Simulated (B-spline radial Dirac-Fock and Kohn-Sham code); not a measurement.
## Radiative decay of the M4 hole in Md⁺

System: mendelevium as Md⁺ in the configuration 1s2 2s2 2p6 3s2 3p6 3d10 4s2 4p6 4d10 4f14 5s2 5p6 5d10 5f13 6s2 6p6 6d1 (an excited configuration).

These are calculated numbers from a B-spline atomic structure program; the model is independent-particle rates on relativistic LDA orbitals of the hole state (multipoles up to L = 3, Coulomb Auger matrix elements, transition energies from Dirac-Fock).

| line | multipole | energy (eV) | width (meV) | share (%) |
| --- | --- | --- | --- | --- |
| Mζ2 (M4-N2) | E1 | 3065.3 | 13.4 | 3.91 |
| M4-N3 | E1 | 3463.0 | 1.01 | 0.296 |
| Mβ (M4-N6) | E1 | – | 293 | 85.5 |
| M4-O2 | E1 | 4502.2 | 3.31 | 0.967 |
| M4-O3 | E1 | 4604.0 | 0.253 | 0.0740 |
| M4-P2 | E1 | 4853.0 | 0.547 | 0.160 |
| M4-O6 | E1 | 4885.7 | 31.0 | 9.04 |

The listed lines hold 100.0 % of the radiative rate. A dash stands for an energy that rests on an unreliable hole state. The radiative width is 0.342 eV in the length form and 0.345 eV in the velocity form; the two differ because the transition energies are not eigenvalue differences of the potential that gave the orbitals.
